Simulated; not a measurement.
Reactions of ClH$_{4}$NSn (`[NH2][SnH2][Cl]`).

Calculated with an electronic-structure code (gas phase, PBE0-D4/def2-TZVP geometries, no zero-point term in ΔE). CCSD(T)/CBS adds triple-zeta CCSD(T) − MP2 to the extrapolated MP2 energy (def2 sets, frozen cores). This one scheme is used for every species. Functionals use def2-TZVPP. def2 core potentials past Kr. For Br, In, Sn outer-core shells are correlated without core-valence functions, which leaves a few kJ/mol of doubt a bond. Scalar relativity is left out up to krypton. Each species was taken in one conformer, which may not be the lowest.

```tsv
reaction	PBE-D4 (kJ/mol)	HF/CBS(def2) (kJ/mol)	CCSD(T)/CBS(def2) (kJ/mol)
`[NH2][SnH2][Cl]` + `C#CO[SiH3]` → `C#C[O][SnH2][NH2]` + `[SiH3]Cl`	29	54	36
`[NH2][SnH2][Cl]` + `[OH][Sn][O][SiH3]` → `[NH2][SnH2][OH]` + `[SiH3][O][Sn][Cl]`	19	15	17
`[NH2][SnH2][Cl]` + `C[O][In]([Cl])[Br]` → `[NH2][SnH2][Br]` + `C[O][In]([Cl])[Cl]`	17	14	15
`[NH2][SnH2][Cl]` + `N#CC=O` → `N#[C][SnH2][Cl]` + `NC=O`	-83	-96	-79
`[NH2][SnH2][Cl]` + H₂O → `[NH2][SnH2][OH]` + HCl	84	91	84
```

Largest T1 diagnostic: 0.016, for `[OH][Sn][O][SiH3]`.

Wall times of runs on species here: PBE0-D4/def2-TZVP vibrational analysis (13 runs), 0.8 s to 2.8 min each. They ran on 2 to 4 threads of various AMD EPYC, Arm Neoverse and Intel Xeon processors (where recorded), plus one NVIDIA H100 GPU for one of the runs. Some shared hosts and GPUs; development build.
